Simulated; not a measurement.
Problem. Isoelectronic series with 57 electrons, each ion in its NIST ground configuration. All-electron calculation, Dirac Kohn-Sham, PBE, spin-unpolarised, spherical densities, finite nucleus; open shells are shared between the two j in proportion to 2j + 1; Fermi nuclear charge, rms radius of each element as measured or else 0.836 A^(1/3) + 0.57 fm. Program: a radial shooting solver on a logarithmic mesh with Libxc functionals. Total energies (hartree) and mean radii <r> (bohr) (* marks an orbital that is empty in some or all of the ions):

| ion | configuration | E (hartree) | 5p1/2* | 5s1/2* | 4f7/2 | 4f5/2 | 4d5/2 | 4d3/2 |
|---|---|---|---|---|---|---|---|---|
| W17+ | [Kr] 4d10 4f11 | -16057.4431 | 0.9497 | 0.9122 | 0.5249 | 0.5200 | 0.4993 | 0.4895 |
| Os19+ | [Kr] 4d10 4f11 | -17139.8917 | 0.8917 | 0.8604 | 0.4903 | 0.4856 | 0.4761 | 0.4664 |
| Ir20+ | [Kr] 4d10 4f11 | -17697.1970 | 0.8653 | 0.8366 | 0.4749 | 0.4703 | 0.4652 | 0.4557 |
| Pt21+ | [Kr] 4d10 4f11 | -18265.3208 | 0.8404 | 0.8140 | 0.4606 | 0.4561 | 0.4549 | 0.4453 |
| Au22+ | [Kr] 4d10 4f11 | -18844.4335 | 0.8169 | 0.7926 | 0.4473 | 0.4429 | 0.4449 | 0.4355 |
| Hg23+ | [Kr] 4d10 4f11 | -19434.6224 | 0.7946 | 0.7722 | 0.4349 | 0.4305 | 0.4354 | 0.4260 |
| Tl24+ | [Kr] 4d10 4f11 | -20036.0652 | 0.7735 | 0.7528 | 0.4232 | 0.4189 | 0.4263 | 0.4169 |
| Pb25+ | [Kr] 4d10 4f11 | -20648.8544 | 0.7535 | 0.7344 | 0.4123 | 0.4080 | 0.4175 | 0.4082 |
| Bi26+ | [Kr] 4d10 4f11 | -21273.1634 | 0.7344 | 0.7167 | 0.4019 | 0.3976 | 0.4091 | 0.3998 |
| Po27+ | [Kr] 4d10 4f11 | -21909.0886 | 0.7162 | 0.6999 | 0.3922 | 0.3879 | 0.4011 | 0.3917 |
| At28+ | [Kr] 4d10 4f11 | -22556.9711 | 0.6988 | 0.6837 | 0.3829 | 0.3786 | 0.3933 | 0.3840 |
| Rn29+ | [Kr] 4d10 4f11 | -23216.4121 | 0.6822 | 0.6683 | 0.3741 | 0.3699 | 0.3858 | 0.3765 |
| Fr30+ | [Kr] 4d10 4f11 | -23888.3498 | 0.6663 | 0.6534 | 0.3658 | 0.3615 | 0.3786 | 0.3693 |
| Ra31+ | [Kr] 4d10 4f11 | -24572.5549 | 0.6511 | 0.6392 | 0.3578 | 0.3536 | 0.3717 | 0.3624 |
| Ac32+ | [Kr] 4d10 4f11 | -25269.5285 | 0.6365 | 0.6254 | 0.3503 | 0.3460 | 0.3650 | 0.3557 |
| Th33+ | [Kr] 4d10 4f11 | -25978.6439 | 0.6225 | 0.6123 | 0.3430 | 0.3388 | 0.3585 | 0.3492 |
| Pa34+ | [Kr] 4d10 4f11 | -26701.4143 | 0.6090 | 0.5995 | 0.3361 | 0.3319 | 0.3523 | 0.3430 |
| U35+ | [Kr] 4d10 4f11 | -27436.3091 | 0.5960 | 0.5873 | 0.3295 | 0.3253 | 0.3463 | 0.3369 |
| Np36+ | [Kr] 4d10 4f11 | -28185.7611 | 0.5835 | 0.5754 | 0.3232 | 0.3189 | 0.3404 | 0.3311 |
| Pu37+ | [Kr] 4d10 4f11 | -28947.4918 | 0.5714 | 0.5640 | 0.3171 | 0.3129 | 0.3348 | 0.3254 |
| Am38+ | [Kr] 4d10 4f11 | -29723.7471 | 0.5598 | 0.5530 | 0.3112 | 0.3070 | 0.3293 | 0.3200 |
| Cm39+ | [Kr] 4d10 4f11 | -30514.7415 | 0.5485 | 0.5423 | 0.3056 | 0.3014 | 0.3241 | 0.3147 |

Estimate the row of Re18+ ([Kr] 4d10 4f11).

Solution. E (hartree) -16593.3725; 5p1/2* 0.9198; 5s1/2* 0.8856; 4f7/2 0.5069; 4f5/2 0.5021; 4d5/2 0.4874; 4d3/2 0.4777.

Run times: 23 timed runs behind this took 0.16 to 0.17 s of wall time each (median 0.16 s), on one thread (processor not recorded).
